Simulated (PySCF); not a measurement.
Input for PySCF:
```python
from pyscf import gto, scf, mp

mol = gto.M(
    atom='''
O    -0.00000000   -0.00000000   -1.11938575
C     0.00000000    0.00000000    0.04267568
N     0.00000000    0.00000000    1.24271884
''',
    basis='sto-3g',
    spin=1,
    verbose=4,
)

mf = scf.UHF(mol)
mf.kernel()

pt = mp.MP2(mf)
pt.kernel()
print('E(MP2) = %.10f' % pt.e_tot)
mf.analyze()
```

Problem. What is the computed MP2 correlation energy (MP2/STO-3G (PySCF))?

Solution. -0.1405 Eh

Problem. What is the nuclear repulsion energy at this geometry, whatever the method and basis?

Solution. 52.9242 Eh

Problem. What is the computed SCF-reference <S^2> (MP2/STO-3G)?

Solution. 0.953

The correlation energy and <S^2> belong to the state on which the SCF converged, which isn't shown to be the lowest.
